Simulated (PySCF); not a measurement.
Computed with PBE-D3(BJ)/def2-TZVP // BP86-D3(BJ)/def2-SVP run with PySCF. Isolated molecules, 0 K electronic values unless said otherwise. One relaxed conformer stands for a flexible species; it need not be the lowest. 

Reference species: [Mo(NH2)5(CH3)] (neutral, multiplicity 1).

* **HOMO–LUMO gap**: 2.48 eV
* **charge on the central atom (Mulliken)**: 1.51 e
* **coordination number**: 6
* **HOMO**: -4.94 eV

Changed species: [Mo(NH2)6] (0 of 6 NH2 replaced by CH3; the reference has 1 of 6 NH2 replaced by CH3).

Q: Predict the effect on the HOMO–LUMO gap, charge on the central atom (Mulliken), coordination number and HOMO.

A: the HOMO–LUMO gap falls by 0.02 eV, to 2.46 eV; the charge on the central atom (Mulliken) rises by 0.13 e, to 1.64 e; the coordination number hardly moves; the HOMO rises by 0.03 eV, to -4.91 eV.
